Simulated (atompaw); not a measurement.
Pseudopotential generation for iron: PAW (atompaw), PBE, scalar-relativistic.

atompaw 4.2.0.5 was run on this input:

```
Fe 26
GGA-PBE scalarrelativistic loggrid 1500 logderivrange -7 5 301
4 4 3 0 0 0
4 0 1
4 1 0
3 2 6
0 0 0
c
c
c
v
c
v
v
v
2
2.10 1.75 1.80 2.10
y
1.55
n
n
y
-0.15
n
modrrkj vanderbiltortho sinc
3 0 vpsmatchnc
2.10
2.10
0.85
1.25
2.10
2.10
PWSCFOUT
UPFDX 0.0125d0 UPFXMIN -7.d0 UPFZMESH 26.d0
END
```

Command:

```bash
atompaw < Fe.input > Fe.log
```

Output (summary file):

```
[... start of the log left out ...]
   Valence                  :     -263.88010153771916

 PAW parameters:
       lmax =            2
         rc =    2.1153157433524408
        irc =         1062
   rc_shape =    1.7624603121601659
    rc_vloc =    1.8068708301055161
    rc_core =    2.1153157433524408
   Vloc: VPS match (norm-conservation) with l= 3;e=   0.0000E+00
   Projector type: modified RKKJ projectors + Vanderbilt ortho.
   Sinc^2 compensation charge shape zeroed at   1.7625E+00

 Number of basis functions     6
 No.   n  nodes  l      Energy         Cp coeff         Occ
  1    4    3    0   -0.9061528E+00 -0.2260131E+01  0.1000000E+01
  2  999    4    0    0.1550000E+01 -0.6117403E-01  0.0000000E+00
  3    3    1    1   -0.5040707E+01 -0.2116175E+01  0.6000000E+01
  4    4    2    1   -0.5393895E+00 -0.5058558E+02  0.0000000E+00
  5    3    0    2   -0.1172755E+01  0.2282375E+01  0.6000000E+01
  6  999    1    2   -0.1500000E+00  0.1986524E+01  0.0000000E+00

 Eigenvalues of overlap operator (in the basis of projectors):
    1       -3.30357528E-02
    2        6.88296412E-01
    3        1.23413488E+01
    4        1.72272824E+01
    5        6.23562314E+01
    6        2.30788506E+03

The overlap operator has at least one negative eigenvalue!
It might be not positive definite...
Program is stopping.
This probably means that your projectors are too similar
or that your PAW basis is incomplete.
Advice: try to change your input parameters (f.i. : reference energies).
```

The run stopped because the overlap operator built from these waves and projectors is not positive definite.

The run took about 4 s on one core of a shared server CPU.
